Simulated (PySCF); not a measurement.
Lowest empty level (eV) of eight silicon and germanium compounds: PBE beside HF, computed with PySCF for isolated molecules in the bases named; differences from unrounded values. The eight are the first of their class met in an unordered collection, after screening for sound electronic states; none was chosen by its value. Each molecule has one DFT geometry for both levels.

| molecule | basis | HF | PBE | difference |
|---|---|---|---|---|
| CH₅FO₂Si₂, SMILES O1CO[SiH2][Si@H]1F | def2-TZVP | 2.56 | -1.26 | -3.81 |
| C2H5FO2Si, SMILES O=CC[Si@H](O)F | def2-TZVP | 2.74 | -2.60 | -5.33 |
| C₂H₇NSi, SMILES C1NC[SiH2]1 | def2-TZVP | 2.99 | -0.60 | -3.59 |
| CH₈FNSi₂, SMILES N[C@H]([SiH3])[SiH2]F | def2-TZVP | 3.00 | -0.86 | -3.86 |
| CH9NO2Si2, SMILES O[SiH](O)CN[SiH3] | def2-TZVP | 2.95 | -0.81 | -3.76 |
| H₄O₃SeSi, SMILES O[Si](O)(O)[SeH] | def2-TZVP | 3.04 | -0.74 | -3.78 |
| BrClFH2NSi, SMILES Cl[Si](F)(N)Br | def2-TZVP | 3.20 | -0.88 | -4.08 |
| CH5F2NOSi, SMILES N[Si@](O)(F)CF | def2-TZVP | 3.37 | -0.25 | -3.61 |

PBE lies below HF in 8 and above it in 0 of the eight; the mean signed difference is -3.98 and the largest -5.33 eV.
